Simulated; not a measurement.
Results of a calculation; reference values are marked as such.
Valence configurations of neutral dubnium (all share [Rn]). Code: a radial shooting solver on a logarithmic mesh with Libxc functionals. Model: scalar-relativistic Kohn-Sham, SCAN, spin-polarised, spherical densities, finite nucleus; open shells are filled with parallel spins first (spin-orbit coupling, left out, can overturn this in heavy ions); meta-GGA in the generalised Kohn-Sham scheme; Fermi nuclear charge, rms radius 5.96 fm (estimated from 0.836 A^(1/3) + 0.57 fm). Energies are relative to 5f14 6d3 7s2; eigenvalues in eV for spin up.

valence	E (eV)	moment (Bohr magnetons)	e(5f)	e(6d)	e(7p)	e(7s)
5f14 6d3 7s2	0.000	3	-23.407	-3.706	-	-7.293
5f14 6d4 7s1	1.143	5	-22.297	-3.277	-	-6.958
5f14 6d3 7s1 7p1	3.546	5	-25.126	-5.401	-2.400	-8.704
5f14 6d5	5.117	5	-21.335	-2.888	-	-
5f13 6d4 7s2	21.360	5	-29.176	-4.709	-	-7.511

NIST lists [Rn] 5f14 6d3 7s2 as the ground configuration; this level of theory agrees among the configurations tried. The energies are those of spherical high-spin densities, not of single terms. No valid solution was reached for [Rn] 5f12 6d5 7s2; [Rn] 5f14 6d1 7s2 7p2; [Rn] 5f12 6d3 7s2 7p2; [Rn] 5f11 6d3 7s2 7p3; [Rn] 5f13 6d3 7s2 7p1.

Time and hardware: 10 timed runs behind this (5 unconverged or failed) lasted 0.3 to 2.9 s of wall time each (median 1.2 s), on one thread (processor not recorded).
